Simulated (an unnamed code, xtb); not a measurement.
# Relative energy of two structures of C2H6CdFN

We compare I, the triplet with the links of `C[N](C)[Cd][F]`, with II, a triplet given by its coordinates. Both are isolated molecules in the gas phase, relaxed with PBE0-D4/def2-SVP; the shapes shown needn't be the lowest conformers.

I (Å):

| atom | x (Å) | y (Å) | z (Å) |
| --- | --- | --- | --- |
| C | -1.1989 | -0.3594 | 0.4028 |
| C | 1.1265 | -0.5736 | -0.1492 |
| Cd | -0.2999 | 1.7837 | -1.8572 |
| F | 0.2021 | 2.2857 | 0.0643 |
| N | -0.1938 | -0.2875 | -0.6064 |
| H | -1.1084 | 0.5775 | 0.9908 |
| H | -1.0678 | -1.2182 | 1.0860 |
| H | -2.2045 | -0.3877 | -0.0429 |
| H | 1.4715 | 0.3399 | 0.3780 |
| H | 1.8058 | -0.7576 | -0.9950 |
| H | 1.1673 | -1.4239 | 0.5556 |

II (Å):

| atom | x (Å) | y (Å) | z (Å) |
| --- | --- | --- | --- |
| C | -0.1980 | -0.6565 | 0.3078 |
| C | 1.2860 | -0.5836 | 0.2511 |
| Cd | -0.8395 | 1.6387 | -0.7808 |
| F | 0.7459 | 2.4753 | 0.0070 |
| N | -2.5856 | 1.2745 | -1.7980 |
| H | -0.7015 | -0.3644 | 1.2380 |
| H | -0.7391 | -1.3888 | -0.3014 |
| H | -2.8049 | 0.2675 | -1.7049 |
| H | 1.6377 | 0.4318 | 0.4944 |
| H | 1.6777 | -0.8627 | -0.7383 |
| H | 1.7360 | -1.2791 | 0.9874 |

Close contacts (Å): C1–C2 1.49, C1–Cd3 2.62, Cd3–F4 1.96, Cd3–N5 2.05, C1–H6 1.10, C1–H7 1.10, C2–H9 1.10, C2–H10 1.10, C2–H11 1.11, N5–H8 1.03.

Q: Estimate E(II) − E(I) at the level CCSD(T)/def2-SVP + ΔMP2/def2-TZVPP.

A: Calculated at CCSD(T)/def2-SVP + ΔMP2/def2-TZVPP: E(II) − E(I) = +33.9 kcal/mol, so structure I lies lower.

Level by level:

| level | geometry | E(II) − E(I) (kcal/mol) | departure from the last row (kcal/mol) | job, with rough time for the two |
| --- | --- | --- | --- | --- |
| PBE0-D4/def2-SVP | PBE0-D4/def2-SVP | +40.4 | +6.4 | optimisation, 5.5 min |
| HF/def2-SVP | PBE0-D4/def2-SVP | +39.8 | +5.9 | part of the CCSD(T) run |
| MP2/def2-SVP | PBE0-D4/def2-SVP | +40.3 | +6.4 | part of the CCSD(T) run |
| CCSD(T)/def2-SVP | PBE0-D4/def2-SVP | +38.9 | +4.9 | single point |
| CCSD(T)/def2-SVP + ΔMP2/def2-TZVPP | PBE0-D4/def2-SVP | +33.9 |  | single point, 7.6 min |

None of the levels shown reverses the order. The largest departure from CCSD(T)/def2-SVP + ΔMP2/def2-TZVPP is that of PBE0-D4/def2-SVP, 6.4 kcal/mol. At CCSD(T)/def2-SVP + ΔMP2/def2-TZVPP a singlet with the links of I lies below this triplet. Levels run at GFN2-xTB geometries aren't shown. The last row adds to CCSD(T) the change of the MP2 difference between the two basis sets, here −4.9 kcal/mol, a large step that makes the value less sure. The triplet state of II needn't be its ground state.

With thermal terms from frequencies at re-optimised GFN2-xTB minima (ideal gas, soft modes damped towards free rotors, one conformer each, 298.15 K, 1 atm): on the last row, ΔE + ΔZPE = +30.9, ΔH = +31.5, ΔG = +30.5 kcal/mol.

Open shells are spin-unrestricted. The correlated steps freeze 4 core orbitals. Atoms past krypton carry core potentials in the def2 sets and no spin–orbit term is included. Codes used: unnamed code, xtb 6.7.1; the last row on 2 threads of Arm Neoverse V1 on a shared host.

Wall-clock times with 11 atoms in the input: unnamed code (9 runs), 4.8 s to 4.3 min each. They ran on 2 threads of Arm Neoverse V1. Each time covers all that its run computed. The machines were shared, so the times are rough. The unnamed code was a development build.
